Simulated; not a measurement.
Values are calculated unless marked as measured or tabulated.
Question: Coulomb parameter of the 5d shell of the tantalum ion Ta3+ in the model configuration [Xe] 4f14 5d1 6s1, as a second difference U = [E(n + 1) + E(n - 1) - 2 E(n)] / (1)^2 with all orbitals relaxed. "Bare": the charge of the atom changes with n. "Screened": the 6s shell takes up the change at fixed total charge, which measures U(5d,5d) + U(6s,6s) - 2 U(5d,6s). Level of theory: scalar-relativistic Kohn-Sham, r2SCAN, spin-unpolarised, spherical densities, finite nucleus; meta-GGA in the generalised Kohn-Sham scheme; Fermi nuclear charge, rms radius 5.3507 fm (a radial shooting solver on a logarithmic mesh with Libxc functionals). Estimate both.

Answer: U(bare) = 11.646 eV, U(screened by 6s) = 0.436 eV, against the Slater integral F0(5d,5d) = 13.759 eV with frozen orbitals.

Run times: 5 timed runs behind this took 0.12 to 0.13 s of wall time each (median 0.13 s), on one thread (processor not recorded).
